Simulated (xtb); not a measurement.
CH3O (SMILES [CH2]O), doublet, from a rough starting geometry.

The xtb input:
```
$ xtb mol.xyz --gfn 2 --uhf 1 --opt vtight --json

# file mol.xyz
5

C     -0.45322158     0.05127817     0.07869097
O      0.82724244    -0.51831490    -0.00489578
H     -1.21757541    -0.63996373    -0.06746839
H     -0.55259335     1.10343283    -0.01292851
H      1.51701774     0.07636793    -0.04486623
```

### Question
What does this run give for the dipole moment, total energy at the end of the optimisation?

### Answer

The dipole moment comes out as 1.74 D. The total energy at the end of the optimisation is -7.6372 Eh.
